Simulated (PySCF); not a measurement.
Species: CH9Ge3N.
Atom-mapped SMILES: `[H]/[N:1]=[CH:2]\[GeH:3]([GeH3:4])[GeH3:5]` (hydrogens: H6 on N1; H7 on C2; H8 on Ge3; H9, H10, H11 on Ge4; H12, H13, H14 on Ge5)

Computed with PySCF at CAM-B3LYP/def2-SVPD, non-relativistic, on one gas-phase PBE0-D3(BJ)/def2-SVP geometry that isn't relaxed in the solvent. The solvent is an IEF-PCM continuum (Bondi radii, 1.10 Å for H, scaled by 1.2), and excitations are vertical TDDFT with non-equilibrium linear response and a frozen core. Only the electrostatic response of the medium enters. Spin–orbit coupling is left out although an atom past zinc is present.

Gas-phase singlets (H = HOMO, L = LUMO):

| state | E (eV) | λ (nm) | f | leading configuration |
| --- | --- | --- | --- | --- |
| S1 | 4.391 | 282 | 0.002 | H→L 77% |
| S2 | 6.311 | 196 | 0.055 | H-1→L 69% |
| S3 | 6.326 | 196 | 0.026 | H→L+2 76% |
| S4 | 6.387 | 194 | 0.001 | H→L+1 74% |
| S5 | 6.576 | 189 | 0.026 | H→L+3 29% |

Q: Give the list for chloroform (ε = 4.711), n² = 2.09.

A: 
```
state  E (eV)  λ (nm)      f  leading configuration  change by rank (eV)
   S1   4.450     279  0.004                H→L 81%               +0.059
   S2   6.185     200  0.133              H-1→L 91%               -0.126
   S3   6.504     191  0.026              H→L+2 87%               +0.178
   S4   6.581     188  0.073              H→L+1 70%               +0.194
   S5   6.607     188  0.182            H-1→L+1 36%               +0.031
```

Q: The ground-state energy changes by -0.139 eV from gas to chloroform. By how much does the total energy of gas-phase S1 change?

A: E(S1) = E(S0) + excitation energy, so it changes by -0.139 + 0.059 = -0.080 eV: it is lowered less than the ground state, which is what a blue shift means. This is the vertical state, with the slow part of the continuum still set for S0.

Q: How do the frontier levels move from gas to chloroform?

A: 
```tsv
orbital	gas (eV)	solvent (eV)	change (eV)	Löwdin shares, gas	Löwdin shares, solvent
LUMO+2	0.64	0.87	+0.23	Ge5 27 %, Ge3 23 %, Ge4 10 %, H8 8 %	Ge5 26 %, Ge3 23 %, Ge4 10 %, C2 8 %
LUMO+1	0.40	0.62	+0.22	Ge5 30 %, Ge3 14 %, Ge4 12 %, H12 11 %	Ge5 31 %, Ge4 13 %, Ge3 13 %, H12 10 %
LUMO	0.04	0.14	+0.10	N1 26 %, C2 23 %, Ge4 16 %, Ge3 14 %	N1 28 %, C2 26 %, Ge4 14 %, Ge3 13 %
HOMO	-8.51	-8.50	+0.01	N1 44 %, C2 20 %, Ge3 14 %, H6 6 %	N1 41 %, C2 21 %, Ge3 14 %, H7 6 %
HOMO-1	-9.14	-8.92	+0.22	Ge3 29 %, Ge5 21 %, Ge4 21 %, C2 5 %	Ge3 29 %, Ge5 22 %, Ge4 20 %, C2 5 %
HOMO-2	-10.05	-9.87	+0.18	Ge3 28 %, H8 19 %, Ge5 13 %, N1 10 %	Ge3 29 %, H8 20 %, Ge5 12 %, N1 10 %
HOMO-3	-11.11	-10.92	+0.19	N1 17 %, Ge4 16 %, Ge5 14 %, C2 13 %	Ge5 25 %, H13 19 %, Ge4 15 %, H9 9 %
```

The HOMO–LUMO gap goes from 8.54 to 8.64 eV. Rows go by rank; for HOMO-3 the atom shares or the degeneracy differ between the runs, so the row needn't follow one orbital.

Conformer computed: `[H]/[N:1]=[CH:2]\[GeH:3]([GeH3:4])[GeH3:5]`: N1–C2–Ge3–Ge4 -113°.

Of two timed runs behind this (TDDFT CAM-B3LYP/def2-SVPD; inputs of 14 atoms), the shorter took 1.8 min of wall time and the longer 6.7 min, on one thread of Arm Neoverse N1. The hosts were shared, so the times are rough.
